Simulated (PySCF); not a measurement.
A homologous series of growing length: n-germane silyl/silyl. Gas-phase values, no solvent. One relaxed conformer stands for each flexible species; it need not be the lowest. Strings in code marks are SMILES.

Computed with r2SCAN-D4/def2-TZVP // r2SCAN-D4/def2-SVP in PySCF. Excitations are Tamm–Dancoff values on a coarser integration grid. The basis has no diffuse functions, so Rydberg states are missing or too high.

```json
[
 {"n": "2", "species": "`[SiH3][GeH2][GeH2][SiH3]` (Si–Ge–Ge–Si torsion 178°)", "brightest of the four lowest singlets (TDA) (eV)": "6.47"},
 {"n": "3", "species": "`[SiH3][GeH2][GeH2][GeH2][SiH3]` (Si–Ge–Ge–Ge torsion 175°, Ge–Ge–Ge–Si torsion 178°)", "brightest of the four lowest singlets (TDA) (eV)": "5.99"},
 {"n": "4", "species": "`[SiH3][GeH2][GeH2][GeH2][GeH2][SiH3]`", "brightest of the four lowest singlets (TDA) (eV)": "5.64"},
 {"n": "5", "species": "`[GeH2]([GeH2][GeH2][SiH3])[GeH2][GeH2][SiH3]`", "brightest of the four lowest singlets (TDA) (eV)": "5.34"},
 {"n": "6", "species": "`[SiH3][GeH2][GeH2][GeH2][GeH2][GeH2][GeH2][SiH3]`", "brightest of the four lowest singlets (TDA) (eV)": "5.10"},
 {"n": "7", "species": "`[SiH3][GeH2][GeH2][GeH2][GeH2][GeH2][GeH2][GeH2][SiH3]`", "brightest of the four lowest singlets (TDA) (eV)": "4.90"}
]
```

Fit the brightest of the four lowest singlets (TDA) to a + b/n by least squares and give the limit of the infinite chain.

a = 4.43 eV and b = 4.30 eV, with a largest residual of 0.15 eV. The limit a is a rough one: the points curve away from a straight line in 1/n, and the longest chain lies below it by the largest residual, so a is more likely too high than too low for this level of theory.
